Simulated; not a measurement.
Reactions of `CC(F)[BH][AlH2]`.

Calculated with an electronic-structure code (gas phase, PBE0-D4/def2-TZVP geometries, no zero-point term in ΔE). CCSD(T)/CBS is the MP2 limit (def2-TZVPP, def2-QZVPP) plus CCSD(T) − MP2 in def2-TZVPP, frozen cores. This one scheme is used for every species. DFT in def2-TZVPP. B3LYP here is the variant with VWN-RPA as its local correlation; programs differ in this. For Se outer-core shells are correlated without core-valence functions, which leaves a few kJ/mol of doubt a bond. Scalar relativity is left out up to krypton. One conformer a species, not always the lowest. Close contacts that the SMILES don't draw, and that count in the energies: Al···F 2.07 Å in `CC(F)[BH][AlH2]`; Al···F 2.14 Å in `FC[BH][AlH2]`; Al···F 2.01 Å in `FC[SiH2][NH][AlH2]`; Se···Al 2.75 Å in `[AlH2][BH]C[SeH]`.

```tsv
reaction	B2PLYP (eV)	B3LYP-D4 (eV)
`CC(F)[BH][AlH2]` + `OC1=CC1` → `COC1=CC1` + `FC[BH][AlH2]`	0.51	0.50
`CC(F)[BH][AlH2]` + H₂O → `[OH][AlH2]` + `BC(C)F`	-1.60	-1.52
`CC(F)[BH][AlH2]` + `BN` → `BNC(C)F` + `[BH2][AlH2]`	0.55	0.57
`CC(F)[BH][AlH2]` + `N[SiH2]CF` → `FC[SiH2][NH][AlH2]` + `BC(C)F`	-1.39	-1.36
`CC(F)[BH][AlH2]` + CH₃OH → `O[BH][AlH2]` + `CC(C)F`	-1.96	-1.90
`CC(F)[BH][AlH2]` + `OP[SiH3]` → `O[P]([AlH2])[SiH3]` + `BC(C)F`	-0.49	-0.50
`CC(F)[BH][AlH2]` + `OC[SiH](F)F` → `F[SiH](F)C[O][AlH2]` + `BC(C)F`	-1.59	-1.55
`CC(F)[BH][AlH2]` + `C[SeH]` → `[AlH2][BH]C[SeH]` + `CCF`	-0.01	-0.02
`CC(F)[BH][AlH2]` + `N=C[SeH]` → `[AlH2]/[N]=C\[SeH]` + `BC(C)F`	-1.17	-1.15
`CC(F)[BH][AlH2]` + `[SiH3]S` → `CC(F)S[SiH3]` + `[BH2][AlH2]`	0.72	0.69
```

Task: Give the CCSD(T)/CBS values in the same order. (Best estimate.)

Result: Computed: 0.58, -1.45, 0.58, -1.39, -1.92, -0.47, -1.48, -0.07, -1.02, 0.71 eV.

Largest T1 diagnostic: 0.014, for `O[P]([AlH2])[SiH3]`.

Wall times of runs on species here (3 to 12 atoms): PBE0-D4/def2-TZVPP single point (26 runs), 0.2 to 6 s each on 2 to 4 threads; PBE0-D4/def2-TZVP relaxation (26 runs), 0.8 to 81 s each on 2 to 4 threads; CCSD(T)/def2-QZVPP single point (5 runs), 1.4 s to 3.7 min each on 2 threads; CCSD(T)/def2-TZVPP single point (26 runs), 0.3 s to 9.9 min each on 2 to 4 threads. They ran on various AMD EPYC, Arm Neoverse and Intel Xeon processors (where recorded). Some hosts were shared, so the times are rough. The program was a development build.
